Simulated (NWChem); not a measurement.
```tsv
	SMILES	formula	geometry optimised at
A	F[Si]F	SiF2, singlet	PBE-D3(BJ)/def2-SVP
B	CC(C)(C)C(=O)O	C5H10O2	PBE0/def2-SVP
C	Cl[Se]Cl	SeCl2	B3LYP/6-31G* (spherical d)
D	N#P	PN	PBE0-D3(BJ)/def2-TZVP
```

Rank by dipole moment, lowest first, as NWChem gives it at PBE/6-31G*. Flexible species stand in one conformer each, which need not be the lowest.

A (0.92 D), C (1.19 D), B (1.50 D), D (2.28 D)
